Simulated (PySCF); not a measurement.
H$_{4}$Al$_{2}$Br$_{2}$, singlet, at a GFN2-xTB geometry (such geometries of metal compounds can be far from the true shape); PySCF with R2SCAN/STO-3G.

PySCF was given this input:
```python
from pyscf import gto, scf, dft

mol = gto.M(
    atom='''
Al    1.642276    0.010345    0.004045
Al   -1.642220   -0.010356   -0.014179
Br   -0.011294    1.791732    0.000344
H     2.309321    0.016102    1.384940
H     2.311322    0.013001   -1.376158
Br    0.011268   -1.791727    0.004384
H    -2.324566   -0.013104    1.359229
H    -2.295890   -0.016036   -1.401721
''',
    basis='sto-3g',
    charge=0,
    spin=0,
    verbose=4,
)

mf = dft.RKS(mol)
mf.xc = 'r2scan'
mf.kernel()
```

Output, abridged:

```
PySCF version 2.14.0

[INPUT] verbose = 4
[INPUT] num. atoms = 8
[INPUT] num. electrons = 100
[INPUT] charge = 0
[INPUT] spin (= nelec alpha-beta = 2S) = 0
[INPUT] symmetry False subgroup None
[INPUT] Mole.unit = angstrom
[INPUT] Symbol           X                Y                Z      unit          X                Y                Z       unit  Magmom
[INPUT]  1 Al     1.642276000000   0.010345000000   0.004045000000 AA    3.103451860946   0.019549216759   0.007643942174 Bohr   0.0
[INPUT]  2 Al    -1.642220000000  -0.010356000000  -0.014179000000 AA   -3.103346036283  -0.019570003746  -0.026794426720 Bohr   0.0
[INPUT]  3 Br    -0.011294000000   1.791732000000   0.000344000000 AA   -0.021342566851   3.385882768619   0.000650065787 Bohr   0.0
[INPUT]  4 H      2.309321000000   0.016102000000   1.384940000000 AA    4.363984223707   0.030428370058   2.617157298955 Bohr   0.0
[INPUT]  5 H      2.311322000000   0.013001000000  -1.376158000000 AA    4.367765565682   0.024568329345  -2.600561724129 Bohr   0.0
[INPUT]  6 Br     0.011268000000  -1.791727000000   0.004384000000 AA    0.021293433972  -3.385873319989   0.008284559330 Bohr   0.0
[INPUT]  7 H     -2.324566000000  -0.013104000000   1.359229000000 AA   -4.392793098476  -0.024762971136   2.568570550566 Bohr   0.0
[INPUT]  8 H     -2.295890000000  -0.016036000000  -1.401721000000 AA   -4.338603312128  -0.030303648134  -2.648868793051 Bohr   0.0

nuclear repulsion = 675.517489391097
number of shells = 30
number of NR pGTOs = 174
number of NR cGTOs = 58
basis = sto-3g
ecp = {}

******** <class 'pyscf.dft.rks.RKS'> ********
method = RKS
initial guess = minao
damping factor = 0
level_shift factor = 0
DIIS = <class 'pyscf.scf.diis.CDIIS'>
diis_start_cycle = 1
diis_space = 8
diis_damp = 0
SCF conv_tol = 1e-09
SCF conv_tol_grad = None
SCF max_cycles = 50
direct_scf = True
direct_scf_tol = 1e-13
XC library pyscf.dft.libxc version 7.1.2
    S. Lehtola, C. Steigemann, M. J. T. Oliveira, and M. A. L. Marques,  SoftwareX 7, 1–5 (2018)
XC functionals = r2scan
    J. W. Furness, A. D. Kaplan, J. Ning, J. P. Perdew, and J. Sun,  J. Phys. Chem. Lett. 11, 8208–8215 (2020)
    J. W. Furness, A. D. Kaplan, J. Ning, J. P. Perdew, and J. Sun,  J. Phys. Chem. Lett. 11, 9248–9248 (2020)
    J. W. Furness, A. D. Kaplan, J. Ning, J. P. Perdew, and J. Sun,  J. Phys. Chem. Lett. 11, 8208–8215 (2020)
    J. W. Furness, A. D. Kaplan, J. Ning, J. P. Perdew, and J. Sun,  J. Phys. Chem. Lett. 11, 9248–9248 (2020)
radial grids:
    Treutler-Ahlrichs [JCP 102, 346 (1995); DOI:10.1063/1.469408] (M4) radial grids

becke partition: Becke, JCP 88, 2547 (1988); DOI:10.1063/1.454033
pruning grids: <function nwchem_prune>
grids dens level: 3
symmetrized grids: False
atomic radii adjust function: <function treutler_atomic_radii_adjust>
small_rho_cutoff = 0
Set gradient conv threshold to 3.16228e-05
Initial guess from minao.
tot grids = 118440
init E= -5566.50582560705
  HOMO = -0.524531553814738  LUMO = -0.191583576742491  gap/eV = 9.05998
cycle= 1 E= -5573.63643167346  delta_E= -7.13  |g|= 0.439  |ddm|= 2.91
  HOMO = -0.135844637755178  LUMO = 0.12270459134385  gap/eV = 7.03548
cycle= 2 E= -5573.67686960834  delta_E= -0.0404  |g|= 0.367  |ddm|= 1.79
  HOMO = -0.164880923572077  LUMO = 0.148731962493841  gap/eV = 8.53384
cycle= 3 E= -5573.73728474096  delta_E= -0.0604  |g|= 0.0154  |ddm|= 0.777
  HOMO = -0.166674312206632  LUMO = 0.144436690827364  gap/eV = 8.46576
cycle= 4 E= -5573.73737840365  delta_E= -9.37e-05  |g|= 0.00461  |ddm|= 0.0375
  HOMO = -0.166372705529292  LUMO = 0.144949197361861  gap/eV = 8.47150
cycle= 5 E= -5573.73739040496  delta_E= -1.2e-05  |g|= 0.000151  |ddm|= 0.012
  HOMO = -0.166375515381364  LUMO = 0.144973692878349  gap/eV = 8.47224
cycle= 6 E= -5573.73739041891  delta_E= -1.39e-08  |g|= 8.82e-06  |ddm|= 0.000424
  HOMO = -0.166376863029009  LUMO = 0.144970530831885  gap/eV = 8.47219
cycle= 7 E= -5573.73739041896  delta_E= -4.91e-11  |g|= 3.72e-07  |ddm|= 2.19e-05
  HOMO = -0.166376879614693  LUMO = 0.144970575267761  gap/eV = 8.47220
Extra cycle  E= -5573.73739041896  delta_E= -9.09e-13  |g|= 2.88e-07  |ddm|= 1.39e-06
converged SCF energy = -5573.73739041896
```
